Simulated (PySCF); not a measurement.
Hf, triplet (core potentials on Hf); HF/def2-TZVP run with PySCF.

A correct input:

Input for PySCF:
```python
from pyscf import gto, scf

mol = gto.M(
    atom='''
Hf    0.000000    0.000000    0.000000
''',
    basis='def2-tzvp',
    ecp={'Hf': 'def2-tzvp'},
    charge=0,
    spin=2,
    verbose=3,
)

mf = scf.UHF(mol)
mf.kernel()
mf.analyze()
```

It converges to -47.36787 Eh.

Edit:
```diff
     charge=0,
-    spin=2,
 )
```

### Question
Predict the outcome of the edited job.

### Answer
spin was left out for an open shell. The run ends without an error, but with the wrong result: -47.30681 Eh against -47.36787 Eh for the correct input (38.32 kcal/mol). Signs: electrons (alpha, beta) 6, 6 in place of 7, 5; <S^2> 0.00 in place of 2.01.

Edit:
```diff
     ecp={'Hf': 'def2-tzvp'},
-    charge=0,
+    charge=1,
     spin=2,
```

### Question
What does the program do after this edit?

### Answer
The charge was typed as 1. The run stops with an error: `RuntimeError: Electron number 11 and spin 2 are not consistent`.
